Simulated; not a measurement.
**Nudged elastic band run: Cl$_{4}$GeH$_{3}$P**

Input:

```yaml
crystal:
  periodic: [false, false, false]
  atoms:
    - { symbol: Ge, position_ang: [0.606028, -0.049555, -0.168578] }
    - { symbol: Cl, position_ang: [0.90675, -0.096352, 1.953926] }
    - { symbol: Cl, position_ang: [2.491191, 0.215279, -1.150735] }
    - { symbol: Cl, position_ang: [-0.697728, 1.575837, -0.668443] }
    - { symbol: Cl, position_ang: [-0.278133, -1.896043, -0.806114] }
    - { symbol: P, position_ang: [-3.420082, 0.21844, 1.368717] }
    - { symbol: H, position_ang: [-2.924312, -0.79928, 0.497496] }
    - { symbol: H, position_ang: [-4.050981, -0.726099, 2.239094] }
    - { symbol: H, position_ang: [-2.219433, 0.245674, 2.142337] }
basis:
  gaussian: { orbitals: def2-SVP }
hamiltonian:
  xc: b3lyp
  dispersion: d4
neb:
  order_check: false
  images: 9
  f_tol: 0.05
  max_iterations: 60
  final_atoms:
    - { symbol: Ge, position_ang: [-0.73570837, -0.30332989, -0.33147739] }
    - { symbol: Cl, position_ang: [-0.64242393, 1.29434052, 3.12919509] }
    - { symbol: Cl, position_ang: [1.01673118, -1.37256107, 0.34964118] }
    - { symbol: Cl, position_ang: [-0.17447015, 1.81241115, -0.39955741] }
    - { symbol: Cl, position_ang: [-1.10082624, -0.85812099, -2.39344072] }
    - { symbol: P, position_ang: [-2.6576241, -0.62675387, 0.94793697] }
    - { symbol: H, position_ang: [-2.99054496, -1.77608507, 0.16151934] }
    - { symbol: H, position_ang: [-1.9460619, -1.38275366, 1.92546937] }
    - { symbol: H, position_ang: [-0.35577151, 1.90075387, 2.01841357] }
  initial_path:
    images:
      - { positions_ang: [[0.606028, -0.049555, -0.168578], [0.90675, -0.096352, 1.953926], [2.491191, 0.215279, -1.150735], [-0.697728, 1.575837, -0.668443], [-0.278133, -1.896043, -0.806114], [-3.420082, 0.21844, 1.368717], [-2.924312, -0.79928, 0.497496], [-4.050981, -0.726099, 2.239094], [-2.219433, 0.245674, 2.142337]] }
      - { positions_ang: [[0.48552023, -0.03622517, -0.13272613], [0.71965489, -0.06547945, 2.07917154], [2.41404141, 0.18379275, -1.06120125], [-0.77368784, 1.61862778, -0.68886486], [-0.41997603, -1.88315627, -0.78724201], [-3.22498997, 0.16851335, 1.25323832], [-2.97517343, -0.82904795, 0.39664828], [-3.74093357, -0.66838058, 2.22142882], [-2.07115569, 0.19925653, 2.1272473]] }
      - { positions_ang: [[0.36501246, -0.02289533, -0.09687426], [0.53255979, -0.03460689, 2.20441707], [2.33689182, 0.15230651, -0.9716675], [-0.84964769, 1.66141855, -0.70928673], [-0.56181906, -1.87026953, -0.76837003], [-3.02989794, 0.11858671, 1.13775964], [-3.02603485, -0.85881591, 0.29580057], [-3.43088615, -0.61066216, 2.20376364], [-1.92287837, 0.15283906, 2.11215759]] }
      - { positions_ang: [[0.24450468, -0.0095655, -0.06102239], [0.34546468, -0.00373434, 2.32966261], [2.25974223, 0.12082026, -0.88213375], [-0.92560753, 1.70420933, -0.72970859], [-0.70366209, -1.8573828, -0.74949804], [-2.83480591, 0.06866006, 1.02228096], [-3.07689628, -0.88858386, 0.19495285], [-3.12083872, -0.55294375, 2.18609846], [-1.77460106, 0.10642159, 2.09706789]] }
      - { positions_ang: [[0.12399691, 0.00376433, -0.02517052], [0.15836957, 0.02713821, 2.45490815], [2.18259264, 0.08933402, -0.7926], [-1.00156738, 1.74700011, -0.75013046], [-0.84550513, -1.84449606, -0.73062606], [-2.63971387, 0.01873342, 0.90680228], [-3.12775771, -0.91835182, 0.09410514], [-2.81079129, -0.49522533, 2.16843328], [-1.62632374, 0.06000412, 2.08197819]] }
      - { positions_ang: [[0.00348914, 0.01709416, 0.01068136], [-0.02872554, 0.05801077, 2.58015368], [2.10544305, 0.05784777, -0.70306625], [-1.07752722, 1.78979088, -0.77055232], [-0.98734816, -1.83160933, -0.71175407], [-2.44462184, -0.03119323, 0.7913236], [-3.17861913, -0.94811977, -0.00674258], [-2.50074387, -0.43750691, 2.1507681], [-1.47804643, 0.01358665, 2.06688849]] }
      - { positions_ang: [[-0.14435036, -0.04699065, -0.05775039], [-0.15146522, 0.30527672, 2.68996196], [1.88770067, -0.228234, -0.49252477], [-0.89691581, 1.79431494, -0.69635334], [-1.01004378, -1.63691166, -1.0480914], [-2.4872223, -0.15030535, 0.82264628], [-3.1410043, -1.11371283, 0.02690981], [-2.38980747, -0.62655626, 2.10570836], [-1.25359144, 0.39102009, 2.0571935]] }
      - { positions_ang: [[-0.29218987, -0.11107546, -0.12618214], [-0.2742049, 0.55254267, 2.79977024], [1.6699583, -0.51431577, -0.28198328], [-0.71630439, 1.79883899, -0.62215436], [-1.03273939, -1.44221399, -1.38442873], [-2.52982275, -0.26941748, 0.85396895], [-3.10338946, -1.27930589, 0.06056219], [-2.27887108, -0.81560561, 2.06064861], [-1.02913646, 0.76845354, 2.04749852]] }
      - { positions_ang: [[-0.44002937, -0.17516027, -0.19461389], [-0.39694458, 0.79980862, 2.90957853], [1.45221593, -0.80039753, -0.0714418], [-0.53569298, 1.80336304, -0.54795538], [-1.05543501, -1.24751633, -1.72076606], [-2.5724232, -0.38852961, 0.88529162], [-3.06577463, -1.44489895, 0.09421458], [-2.16793469, -1.00465496, 2.01558886], [-0.80468148, 1.14588698, 2.03780354]] }
      - { positions_ang: [[-0.58786887, -0.23924508, -0.26304564], [-0.51968425, 1.04707457, 3.01938681], [1.23447355, -1.0864793, 0.13909969], [-0.35508156, 1.8078871, -0.47375639], [-1.07813063, -1.05281866, -2.05710339], [-2.61502365, -0.50764174, 0.9166143], [-3.02815979, -1.61049201, 0.12786696], [-2.05699829, -1.19370431, 1.97052912], [-0.5802265, 1.52332043, 2.02810855]] }
      - { positions_ang: [[-0.73570837, -0.30332989, -0.33147739], [-0.64242393, 1.29434052, 3.12919509], [1.01673118, -1.37256107, 0.34964118], [-0.17447015, 1.81241115, -0.39955741], [-1.10082624, -0.85812099, -2.39344072], [-2.6576241, -0.62675387, 0.94793697], [-2.99054496, -1.77608507, 0.16151934], [-1.9460619, -1.38275366, 1.92546937], [-0.35577151, 1.90075387, 2.01841357]] }
```

Run as:

```bash
$ dft run input.yaml --threads 4 --pin off --max-ram 5120MiB --backend cpu --events-out ev --progress --plain --runs-dir out
```

Output, in part (warnings, iteration lines):

```
NEB end point (image 0): max|allowed force component| = 1.128e-3 eV/Å (the criterion of neb.relax_end_points is 1.000e-2)
NEB end point (image 10): max|allowed force component| = 2.461e-2 eV/Å (the criterion of neb.relax_end_points is 1.000e-2)
NEB iter   1: max|band force component| = 1.593e1 eV/Å  barrier→ = 5.7981 eV  barrier← = 5.5719 eV  Δτ_max = 0.2000 Å  (320 SCF iters)
NEB iter   2: max|band force component| = 4.759e0 eV/Å  barrier→ = 3.9596 eV  barrier← = 3.7334 eV  Δτ_max = 0.2000 Å  (296 SCF iters)
NEB iter   3: max|band force component| = 2.148e0 eV/Å  barrier→ = 2.7867 eV  barrier← = 2.5605 eV  Δτ_max = 0.2000 Å  (268 SCF iters)
NEB iter   4: max|band force component| = 9.530e-1 eV/Å  barrier→ = 2.9101 eV  barrier← = 2.6839 eV  Δτ_max = 0.1994 Å  (271 SCF iters)
NEB iter   5: max|band force component| = 1.014e0 eV/Å  barrier→ = 2.9934 eV  barrier← = 2.7673 eV  Δτ_max = 0.1027 Å  (266 SCF iters)
NEB iter   6: max|band force component| = 1.744e0 eV/Å  barrier→ = 2.8001 eV  barrier← = 2.5739 eV  Δτ_max = 0.0502 Å  (261 SCF iters)
NEB iter   7: max|band force component| = 7.552e-1 eV/Å  barrier→ = 2.7151 eV  barrier← = 2.4889 eV  Δτ_max = 0.1007 Å  (265 SCF iters)
NEB iter   8: max|band force component| = 7.873e-1 eV/Å  barrier→ = 2.5752 eV  barrier← = 2.3490 eV  Δτ_max = 0.0500 Å  (258 SCF iters)
NEB iter   9: max|band force component| = 6.422e-1 eV/Å  barrier→ = 2.4509 eV  barrier← = 2.2247 eV  CI = image 4  Δτ_max = 0.0501 Å  (263 SCF iters)
NEB iter  10: max|band force component| = 5.439e-1 eV/Å  barrier→ = 2.5132 eV  barrier← = 2.2870 eV  CI = image 4  Δτ_max = 0.1022 Å  (262 SCF iters)
NEB iter  11: max|band force component| = 4.671e-1 eV/Å  barrier→ = 2.6854 eV  barrier← = 2.4592 eV  CI = image 4  Δτ_max = 0.1013 Å  (260 SCF iters)
NEB iter  12: max|band force component| = 3.119e-1 eV/Å  barrier→ = 2.6823 eV  barrier← = 2.4561 eV  CI = image 4  Δτ_max = 0.1004 Å  (258 SCF iters)
NEB iter  13: max|band force component| = 3.508e-1 eV/Å  barrier→ = 2.6405 eV  barrier← = 2.4143 eV  CI = image 4  Δτ_max = 0.1002 Å  (256 SCF iters)
NEB iter  14: max|band force component| = 3.350e-1 eV/Å  barrier→ = 2.6074 eV  barrier← = 2.3812 eV  CI = image 4  Δτ_max = 0.1015 Å  (257 SCF iters)
NEB iter  15: max|band force component| = 3.713e-1 eV/Å  barrier→ = 2.5784 eV  barrier← = 2.3522 eV  CI = image 4  Δτ_max = 0.1000 Å  (259 SCF iters)
NEB iter  16: max|band force component| = 3.442e-1 eV/Å  barrier→ = 2.5499 eV  barrier← = 2.3237 eV  CI = image 4  Δτ_max = 0.1980 Å  (261 SCF iters)
NEB iter  17: max|band force component| = 6.464e-1 eV/Å  barrier→ = 2.4959 eV  barrier← = 2.2698 eV  CI = image 4  Δτ_max = 0.0998 Å  (257 SCF iters)
NEB iter  18: max|band force component| = 3.901e-1 eV/Å  barrier→ = 2.4649 eV  barrier← = 2.2387 eV  CI = image 4  Δτ_max = 0.1007 Å  (255 SCF iters)
NEB iter  19: max|band force component| = 2.722e-1 eV/Å  barrier→ = 2.4291 eV  barrier← = 2.2029 eV  CI = image 4  Δτ_max = 0.1017 Å  (257 SCF iters)
NEB iter  20: max|band force component| = 2.432e-1 eV/Å  barrier→ = 2.3835 eV  barrier← = 2.1573 eV  CI = image 4  Δτ_max = 0.2000 Å  (253 SCF iters)
NEB iter  21: max|band force component| = 2.782e-1 eV/Å  barrier→ = 2.3382 eV  barrier← = 2.1120 eV  CI = image 4  Δτ_max = 0.1981 Å  (259 SCF iters)
NEB iter  22: max|band force component| = 3.968e-1 eV/Å  barrier→ = 2.3047 eV  barrier← = 2.0785 eV  CI = image 4  Δτ_max = 0.2000 Å  (254 SCF iters)
NEB iter  23: max|band force component| = 6.064e-1 eV/Å  barrier→ = 2.2582 eV  barrier← = 2.0320 eV  CI = image 4  Δτ_max = 0.1981 Å  (255 SCF iters)
NEB iter  24: max|band force component| = 1.215e0 eV/Å  barrier→ = 1.9944 eV  barrier← = 1.7682 eV  CI = image 4  Δτ_max = 0.1003 Å  (247 SCF iters)
NEB iter  25: max|band force component| = 1.349e0 eV/Å  barrier→ = 1.8141 eV  barrier← = 1.5880 eV  CI = image 4  Δτ_max = 0.1986 Å  (252 SCF iters)
NEB iter  26: max|band force component| = 1.203e0 eV/Å  barrier→ = 1.4789 eV  barrier← = 1.2527 eV  CI = image 4  Δτ_max = 0.2000 Å  (252 SCF iters)
NEB iter  27: max|band force component| = 1.305e0 eV/Å  barrier→ = 1.7501 eV  barrier← = 1.5239 eV  CI = image 4  Δτ_max = 0.2000 Å  (253 SCF iters)
NEB iter  28: max|band force component| = 1.014e0 eV/Å  barrier→ = 1.9333 eV  barrier← = 1.7071 eV  CI = image 4  Δτ_max = 0.1974 Å  (258 SCF iters)
NEB iter  29: max|band force component| = 1.411e0 eV/Å  barrier→ = 1.9166 eV  barrier← = 1.6904 eV  CI = image 4  Δτ_max = 0.0987 Å  (257 SCF iters)
NEB iter  30: max|band force component| = 9.676e-1 eV/Å  barrier→ = 1.8870 eV  barrier← = 1.6608 eV  CI = image 4  Δτ_max = 0.1177 Å  (249 SCF iters)
NEB iter  31: max|band force component| = 4.910e-1 eV/Å  barrier→ = 1.8226 eV  barrier← = 1.5964 eV  CI = image 4  Δτ_max = 0.1218 Å  (254 SCF iters)
NEB iter  32: max|band force component| = 4.120e-1 eV/Å  barrier→ = 1.7930 eV  barrier← = 1.5669 eV  CI = image 4  Δτ_max = 0.1168 Å  (257 SCF iters)
NEB iter  33: max|band force component| = 4.891e-1 eV/Å  barrier→ = 1.7846 eV  barrier← = 1.5584 eV  CI = image 4  Δτ_max = 0.0587 Å  (249 SCF iters)
NEB iter  34: max|band force component| = 4.644e-1 eV/Å  barrier→ = 1.7709 eV  barrier← = 1.5448 eV  CI = image 4  Δτ_max = 0.1167 Å  (249 SCF iters)
NEB iter  35: max|band force component| = 5.455e-1 eV/Å  barrier→ = 1.7478 eV  barrier← = 1.5217 eV  CI = image 4  Δτ_max = 0.0587 Å  (253 SCF iters)
NEB iter  36: max|band force component| = 4.679e-1 eV/Å  barrier→ = 1.7372 eV  barrier← = 1.5110 eV  CI = image 4  Δτ_max = 0.1179 Å  (248 SCF iters)
NEB iter  37: max|band force component| = 3.010e-1 eV/Å  barrier→ = 1.7138 eV  barrier← = 1.4876 eV  CI = image 4  Δτ_max = 0.1823 Å  (260 SCF iters)
NEB iter  38: max|band force component| = 1.858e-1 eV/Å  barrier→ = 1.6802 eV  barrier← = 1.4540 eV  CI = image 4  Δτ_max = 0.1482 Å  (258 SCF iters)
NEB iter  39: max|band force component| = 1.543e-1 eV/Å  barrier→ = 1.6592 eV  barrier← = 1.4330 eV  CI = image 4  Δτ_max = 0.1182 Å  (257 SCF iters)
NEB iter  40: max|band force component| = 1.180e-1 eV/Å  barrier→ = 1.6476 eV  barrier← = 1.4214 eV  CI = image 4  Δτ_max = 0.0787 Å  (259 SCF iters)
NEB iter  41: max|band force component| = 1.249e-1 eV/Å  barrier→ = 1.6419 eV  barrier← = 1.4157 eV  CI = image 4  Δτ_max = 0.0396 Å  (253 SCF iters)
NEB iter  42: max|band force component| = 1.653e-1 eV/Å  barrier→ = 1.6375 eV  barrier← = 1.4114 eV  CI = image 4  Δτ_max = 0.0198 Å  (247 SCF iters)
NEB iter  43: max|band force component| = 1.352e-1 eV/Å  barrier→ = 1.6350 eV  barrier← = 1.4089 eV  CI = image 4  Δτ_max = 0.0397 Å  (235 SCF iters)
NEB iter  44: max|band force component| = 1.784e-1 eV/Å  barrier→ = 1.6364 eV  barrier← = 1.4103 eV  CI = image 4  Δτ_max = 0.0198 Å  (252 SCF iters)
NEB iter  45: max|band force component| = 1.688e-1 eV/Å  barrier→ = 1.6331 eV  barrier← = 1.4070 eV  CI = image 4  Δτ_max = 0.0198 Å  (251 SCF iters)
NEB iter  46: max|band force component| = 1.483e-1 eV/Å  barrier→ = 1.6308 eV  barrier← = 1.4046 eV  CI = image 4  Δτ_max = 0.0396 Å  (252 SCF iters)
NEB iter  47: max|band force component| = 1.061e-1 eV/Å  barrier→ = 1.6264 eV  barrier← = 1.4003 eV  CI = image 4  Δτ_max = 0.0794 Å  (257 SCF iters)
NEB iter  48: max|band force component| = 9.418e-2 eV/Å  barrier→ = 1.6215 eV  barrier← = 1.3953 eV  CI = image 4  Δτ_max = 0.0794 Å  (257 SCF iters)
NEB iter  49: max|band force component| = 8.834e-2 eV/Å  barrier→ = 1.6183 eV  barrier← = 1.3921 eV  CI = image 4  Δτ_max = 0.0793 Å  (258 SCF iters)
NEB iter  50: max|band force component| = 1.598e-1 eV/Å  barrier→ = 1.6169 eV  barrier← = 1.3908 eV  CI = image 4  Δτ_max = 0.0397 Å  (258 SCF iters)
NEB iter  51: max|band force component| = 1.693e-1 eV/Å  barrier→ = 1.6153 eV  barrier← = 1.3892 eV  CI = image 4  Δτ_max = 0.0198 Å  (247 SCF iters)
NEB iter  52: max|band force component| = 1.698e-1 eV/Å  barrier→ = 1.6145 eV  barrier← = 1.3883 eV  CI = image 4  Δτ_max = 0.0198 Å  (248 SCF iters)
NEB iter  53: max|band force component| = 2.016e-1 eV/Å  barrier→ = 1.6140 eV  barrier← = 1.3878 eV  CI = image 4  Δτ_max = 0.0198 Å  (244 SCF iters)
NEB iter  54: max|band force component| = 2.529e-1 eV/Å  barrier→ = 1.6141 eV  barrier← = 1.3879 eV  CI = image 4  Δτ_max = 0.0396 Å  (241 SCF iters)
NEB iter  55: max|band force component| = 3.157e-1 eV/Å  barrier→ = 1.6139 eV  barrier← = 1.3878 eV  CI = image 4  Δτ_max = 0.0793 Å  (244 SCF iters)
NEB iter  56: max|band force component| = 1.663e-1 eV/Å  barrier→ = 1.6137 eV  barrier← = 1.3875 eV  CI = image 4  Δτ_max = 0.1586 Å  (255 SCF iters)
NEB iter  57: max|band force component| = 7.734e-2 eV/Å  barrier→ = 1.6137 eV  barrier← = 1.3875 eV  CI = image 4  Δτ_max = 0.1939 Å  (258 SCF iters)
NEB iter  58: max|band force component| = 9.279e-2 eV/Å  barrier→ = 1.6136 eV  barrier← = 1.3875 eV  CI = image 4  Δτ_max = 0.1002 Å  (256 SCF iters)
NEB iter  59: max|band force component| = 5.994e-2 eV/Å  barrier→ = 1.6136 eV  barrier← = 1.3874 eV  CI = image 4  Δτ_max = 0.0994 Å  (255 SCF iters)
NEB iter  60: max|band force component| = 1.196e-1 eV/Å  barrier→ = 1.6136 eV  barrier← = 1.3874 eV  CI = image 4  Δτ_max = 0.0502 Å  (255 SCF iters)
Error: NEB band did not converge after 60 iterations: max|band force component| = 1.20e-1 eV/Å (threshold 5.0e-2); raise `neb.max_iterations` in a new run, which can start from the last band evaluated (`neb.initial_path`, with `crystal.atoms` and `neb.final_atoms` set to its first and last images), …
```

It did not converge within its limit. The band didn't meet its force threshold, so its energies are provisional: the largest band force was still 0.12 eV/Å, and over the last iterations the top stayed at 1.61 eV. Neighbouring images lie up to 2.2 Å apart, so the band is torn or far too coarse. The orbitals stay closed-shell, which can raise the energy where a bond breaks towards radicals; this wasn't checked here.

Final band (atoms are numbered from 1 in the order of the input):

| image | path coordinate (Å) | energy (eV) | Ge1–Cl2 (Å) | P6–H9 (Å) | Ge1–P6 (Å) |
| --- | --- | --- | --- | --- | --- |
| 0 | 0.00 | 0.00 | 2.14 | 1.43 | 4.32 |
| 1 | 2.25 | 0.03 | 2.14 | 1.43 | 4.66 |
| 2 | 4.49 | 0.01 | 2.14 | 1.43 | 4.39 |
| 3 | 6.74 | 0.20 | 2.15 | 1.43 | 4.29 |
| 4 | 8.98 | 1.61 | 2.77 | 1.51 | 2.36 |
| 5 | 9.68 | 0.76 | 3.20 | 1.96 | 2.37 |
| 6 | 10.39 | 0.37 | 3.70 | 2.46 | 2.34 |
| 7 | 11.09 | 0.33 | 3.72 | 3.14 | 2.34 |
| 8 | 11.79 | 0.30 | 3.74 | 3.32 | 2.34 |
| 9 | 12.49 | 0.25 | 3.76 | 3.44 | 2.33 |
| 10 | 13.18 | 0.23 | 3.81 | 3.58 | 2.33 |

Time of the run: 23 min on 4 threads of Arm Neoverse V2, with other jobs on the host, peak memory 0.47 GiB.
